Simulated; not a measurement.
C$_{6}$H$_{15}$Ge, doublet, geometry from GFN2-xTB. Base run: PBE0/STO-3G.

Here is a job for the program.
Input:
```yaml
crystal:
  periodic: [false, false, false]
  atoms:
    - {symbol: C, position_ang: [-1.57145872, -2.22150581, 0.50969305]}
    - {symbol: C, position_ang: [-0.91245259, -1.81003440, -0.79572773]}
    - {symbol: Ge, position_ang: [0.12284013, -0.04244397, -0.62153642]}
    - {symbol: C, position_ang: [-1.27114751, 1.29773669, 0.07701204]}
    - {symbol: C, position_ang: [-0.71820881, 2.68061609, 0.36771047]}
    - {symbol: C, position_ang: [1.39590716, -0.35918176, 0.96575665]}
    - {symbol: C, position_ang: [2.63117550, 0.52419284, 0.98083164]}
    - {symbol: H, position_ang: [-2.06971566, -3.18549676, 0.39762252]}
    - {symbol: H, position_ang: [-0.83442010, -2.31321421, 1.30514925]}
    - {symbol: H, position_ang: [-2.31784538, -1.49110771, 0.81428645]}
    - {symbol: H, position_ang: [-0.21367059, -2.58178824, -1.12011506]}
    - {symbol: H, position_ang: [-1.66357524, -1.70263136, -1.57837238]}
    - {symbol: H, position_ang: [-2.08559551, 1.36184177, -0.64482459]}
    - {symbol: H, position_ang: [-1.66887252, 0.85558435, 0.99195532]}
    - {symbol: H, position_ang: [0.07903594, 2.62772987, 1.10646475]}
    - {symbol: H, position_ang: [-1.49685001, 3.33713303, 0.75788393]}
    - {symbol: H, position_ang: [-0.31609015, 3.13257028, -0.53717094]}
    - {symbol: H, position_ang: [0.80258919, -0.18947991, 1.86580780]}
    - {symbol: H, position_ang: [1.69259015, -1.40829896, 0.94840887]}
    - {symbol: H, position_ang: [2.35619036, 1.57694453, 0.98932034]}
    - {symbol: H, position_ang: [3.24136662, 0.34191919, 0.09825833]}
    - {symbol: H, position_ang: [3.24108864, 0.32555962, 1.86283402]}
basis:
  gaussian:
    orbitals: STO-3G
hamiltonian:
  xc: pbe0
magnetization: {spin_polarized: true, initial_magnetization: 1}
```

The bond that is stretched is that between atoms 14 and 4. A test that says stable can miss a lower solution.

Each row names what was changed in the base input (with any setting that the change needs).

```json
[
 {"change": "base", "ΔE vs base (kcal/mol)": "0.000", "<S^2>": "0.751", "stability test says": "minimum"},
 {"change": "spin_polarized = on; lower_state_search = off", "ΔE vs base (kcal/mol)": "0.000", "<S^2>": "0.751", "stability test says": "undecided (no full test)"},
 {"change": "spin_polarized = on; lower_state_search = standard", "ΔE vs base (kcal/mol)": "0.000", "<S^2>": "0.751", "stability test says": "minimum"},
 {"change": "bond × 1.25", "ΔE vs base (kcal/mol)": "21.28", "<S^2>": "0.751", "stability test says": "minimum"},
 {"change": "spin_polarized = on; lower_state_search = off; bond × 1.25", "ΔE vs base (kcal/mol)": "21.28", "<S^2>": "0.751", "stability test says": "undecided (no full test)"},
 {"change": "spin_polarized = on; lower_state_search = standard; bond × 1.25", "ΔE vs base (kcal/mol)": "21.28", "<S^2>": "0.751", "stability test says": "minimum"},
 {"change": "bond × 1.5", "ΔE vs base (kcal/mol)": "60.36", "<S^2>": "0.754", "stability test says": "minimum"},
 {"change": "spin_polarized = on; lower_state_search = off; bond × 1.5", "ΔE vs base (kcal/mol)": "60.36", "<S^2>": "0.754", "stability test says": "undecided (no full test)"},
 {"change": "spin_polarized = on; lower_state_search = standard; bond × 1.5", "ΔE vs base (kcal/mol)": "60.36", "<S^2>": "0.754", "stability test says": "minimum"},
 {"change": "bond × 1.8", "ΔE vs base (kcal/mol)": "100.9", "<S^2>": "0.992", "stability test says": "minimum"},
 {"change": "spin_polarized = on; lower_state_search = off; bond × 1.8", "ΔE vs base (kcal/mol)": "100.9", "<S^2>": "0.992", "stability test says": "undecided (no full test)"},
 {"change": "spin_polarized = on; lower_state_search = standard; bond × 1.8", "ΔE vs base (kcal/mol)": "100.9", "<S^2>": "0.992", "stability test says": "minimum"},
 {"change": "bond × 2.2", "ΔE vs base (kcal/mol)": "120.3", "<S^2>": "1.297", "stability test says": "minimum"},
 {"change": "spin_polarized = on; lower_state_search = off; bond × 2.2", "ΔE vs base (kcal/mol)": "120.3", "<S^2>": "1.297", "stability test says": "undecided (no full test)"},
 {"change": "spin_polarized = on; lower_state_search = standard; bond × 2.2", "ΔE vs base (kcal/mol)": "120.3", "<S^2>": "1.297", "stability test says": "minimum"},
 {"change": "bond × 3.0", "ΔE vs base (kcal/mol)": "125.1", "<S^2>": "1.358", "stability test says": "minimum"},
 {"change": "spin_polarized = on; lower_state_search = off; bond × 3.0", "ΔE vs base (kcal/mol)": "125.3", "<S^2>": "1.357", "stability test says": "undecided (no full test)"},
 {"change": "spin_polarized = on; lower_state_search = standard; bond × 3.0", "ΔE vs base (kcal/mol)": "125.1", "<S^2>": "1.358", "stability test says": "minimum"}
]
```

On stretching, the SCF can end on different states; <S^2> shows the spin contamination of each.
